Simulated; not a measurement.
Fr58+, configuration [Ar] 3d10 4s1 (the NIST ground configuration). Calculated with a radial shooting solver on a logarithmic mesh with Libxc functionals: Dirac Kohn-Sham, PBE, spin-unpolarised, spherical densities, finite nucleus; Fermi nuclear charge, rms radius 5.6951 fm.

Normalised radial functions P(r) = r R(r) (large component), r in bohr:

```
   r/bohr * 2p3/2, o 3d3/2 (the largest magnitude, 3.89, reaches the edge; | marks zero, & curves that meet)
 0.001499 o*
 0.002131 o*
 0.003055 o *
 0.004343 o   *
 0.006225 o      *
 0.008852 o          *
  0.01269 |o                 *
  0.01804 | o                           *
  0.02586 |    o                                     *
  0.03677 |          o                                         *
   0.0527 |                   o                                  *
  0.07494 |                              o            *
   0.1074 |                       *             o
    0.154 |       *                          o
   0.2189 |*                   o
   0.3138 *      o
   0.4461 *o
   0.6395 &
   0.9093 &
```

2p3/2: eigenvalue -18312.7 eV, 0 radial nodes, <r> = 0.0595 bohr, 90 % of the charge inside 0.0966 bohr. 3d3/2: eigenvalue -6341.1 eV, 0 radial nodes, <r> = 0.141 bohr, 90 % of the charge inside 0.217 bohr.

Cost: the calculation behind this took 0.11 s on one thread (processor not recorded).
